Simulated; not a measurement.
Reactions of `[NH2][Al]([F])[NH][SiH3]`.

Computed with an electronic-structure code on PBE0-D4/def2-TZVP structures; ΔE is electronic, products minus reactants. CCSD(T)/CBS adds triple-zeta CCSD(T) − MP2 to the extrapolated MP2 energy (def2 sets, frozen cores). This one scheme is used for every species. def2 core potentials past Kr. For Mg, Te outer-core shells are correlated without core-valence functions, which leaves a few kJ/mol of doubt a bond. One conformer a species, not always the lowest.

(1) Order these by ΔE at CCSD(T)/CBS, lowest first. (Best estimate.)
A. `[NH2][Al]([F])[NH][SiH3]` + `C[O][Mg][OH]` → `C[O][Mg][O][SiH3]` + `[NH2][Al]([NH2])[F]`
B. `[NH2][Al]([F])[NH][SiH3]` + `[CH3][AlH][TeH]` → `[CH3][AlH][Te][SiH3]` + `[NH2][Al]([NH2])[F]`
C. `[NH2][Al]([F])[NH][SiH3]` + `CSBO` → `CSBO[SiH3]` + `[NH2][Al]([NH2])[F]`
D. `[NH2][Al]([F])[NH][SiH3]` + HCl → `[NH2][Al]([F])[Cl]` + `N[SiH3]`
E. `[NH2][Al]([F])[NH][SiH3]` + H–F → `[NH2][Al]([F])[F]` + `N[SiH3]`

Largest T1 diagnostic: 0.013, for `CSBO[SiH3]`.

## Answers

(1) E (-78.5 kJ/mol), A (-68.2 kJ/mol), D (-59.5 kJ/mol), C (-31.9 kJ/mol), B (-8.0 kJ/mol).

Wall-clock times of runs on species here (2 to 12 atoms): PBE0-D4/def2-TZVP relaxation (13 runs), 0.65 to 72 s each; PBE0-D4/def2-TZVP vibrational analysis (11 runs), 1.2 s to 2.8 min each. They ran on 2 to 4 threads of various AMD EPYC and Arm Neoverse processors (where recorded). Some hosts were shared, so the times are rough. The program was a development build.
